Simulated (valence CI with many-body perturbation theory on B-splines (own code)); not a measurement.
Values are calculated unless marked as measured or tabulated.
Hs XLIV: what each term of the Hamiltonian does

Method: configuration interaction combined with many-body perturbation theory (CI+MBPT): five valence electrons over a frozen Dirac-Fock core [Kr] 4d10 4f14, a basis of 9 s, 9 p, 8 d, 6 f, 3 g, 1 h functions for each j, with the one-electron correlation potential Σ1, the two-electron term Σ2, the three-electron term Σ3, Breit, model QED; selected CI, second order for the rest (own B-spline code, finite nucleus).

The last digits are not significant, and no measured levels were compared; by estimate large intervals hold to a few tenths of a per cent, small ones and those within an open d or f shell to about a per cent. The list stops below the first excitations out of the core. The start configuration was taken from a lighter ion of the sequence.

Each rung adds one term. CI alone is the Dirac-Coulomb CI over the frozen core; QED comes last and gives the full result, which names the levels. Energies are above (5s^2 5p1/2^2 5p3/2) J=3/2 on the same rung, in cm⁻¹.

Levels are named by their leading jj configuration (3d3/2^4 stands for four electrons in 3d with j = 3/2), which in mixed levels can hold well under half, so a name can repeat and another be missing.

```csv
Level,CI alone,+ Σ1,+ Σ2,+ Σ3,+ Breit,Full
(5s^2 5p1/2^2 5d3/2) J=3/2,1264680,1266190,1266380,1266480,1264720,1261160
(5s^2 5p1/2^2 5d5/2) J=5/2,1605920,1609110,1604790,1605020,1599200,1596230
(5s^2 5p1/2 5p3/2^2) J=3/2,1641550,1649860,1657180,1657660,1639680,1639830
(5s^2 5p1/2 5p3/2^2) J=5/2,1676580,1684890,1691260,1691540,1673410,1673560
(5s^2 5p1/2 5p3/2^2) J=1/2,1724220,1732560,1737520,1737650,1719790,1719940
(5s 5p1/2^2 5p3/2^2) J=5/2,2478360,2486080,2493670,2494300,2486420,2474680
(5s 5p1/2^2 5p3/2^2) J=1/2,2583310,2591120,2593800,2594080,2586230,2574580
(5s 5p1/2^2 5p3/2^2) J=3/2,2594550,2602410,2601150,2601440,2593230,2581800
```

(1) How does the ionisation energy move along the ladder, and which term matters most?

## Answers

(1) CI alone 1708.8, + Σ1 1711.2, + Σ2 1712.4, + Σ3 1712.2, + Breit 1710.7, + QED 1710.4 eV. The largest step is Σ1, 2.4 eV.

Time and hardware: the calculation behind this needed 2.3 min on one thread of Arm Neoverse V1. The host was shared, so the time is rough.
